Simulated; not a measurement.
Consider the ligand exchange at the Si–S bond: `N=C(F)S[SiH2]N` + `NCN` → `NCN[SiH2]N` + `N=C(F)S`.

Calculated with an electronic-structure code (gas phase, PBE0-D4/def2-TZVP geometries, no zero-point term in ΔE). CCSD(T)/CBS adds triple-zeta CCSD(T) − MP2 to the extrapolated MP2 energy (def2 sets, frozen cores). DFT in def2-TZVPP. B3LYP here is the variant with VWN-RPA as its local correlation; programs differ in this. Each species was taken in one conformer, which may not be the lowest.

```json
{"level": "r2SCAN-D4", "ΔE (kJ/mol)": "7.5"}
{"level": "PBE0-D4", "ΔE (kJ/mol)": "9.6"}
{"level": "B3LYP-D4", "ΔE (kJ/mol)": "4.5"}
{"level": "ωB97M-V", "ΔE (kJ/mol)": "5.5"}
{"level": "B2PLYP", "ΔE (kJ/mol)": "3.5"}
{"level": "HF/CBS(def2)", "ΔE (kJ/mol)": "-3.0"}
{"level": "MP2/CBS(def2)", "ΔE (kJ/mol)": "6.2"}
{"level": "CCSD/CBS(def2)", "ΔE (kJ/mol)": "3.4"}
```

Problem. What does CCSD(T)/CBS give? (Estimate.)

Solution. The calculation gave: +5.1 kJ/mol. The listed levels differ from it by 2.4, 4.5, -0.6, 0.4, -1.6, -8.1, 1.1, -1.7 kJ/mol.

Largest T1 diagnostic among the species: 0.014.

In def2-TZVPP, CCSD(T) changes the Hartree–Fock value by +4.9 kJ/mol (the triples alone add +1.7 kJ/mol) and MP2 changes it by +6.0 kJ/mol.

CCSD(T)/CBS has its own doubt, a few kJ/mol and more with outer-core shells, so smaller differences from it don't rank the levels.

Wall times of runs on species here (6 to 14 atoms): PBE0-D4/def2-TZVPP single point (4 runs), 1.2 to 5.5 s each; r2SCAN-D4/def2-TZVPP single point (4 runs), 1.9 to 7 s each; PBE0-D4/def2-TZVP relaxation (4 runs), 11 to 74 s each; CCSD(T)/def2-TZVPP single point (4 runs), 12 s to 6.7 min each. They ran on 2 to 4 threads of various AMD EPYC and Arm Neoverse processors (where recorded). Some hosts were shared, and the program was a development build.
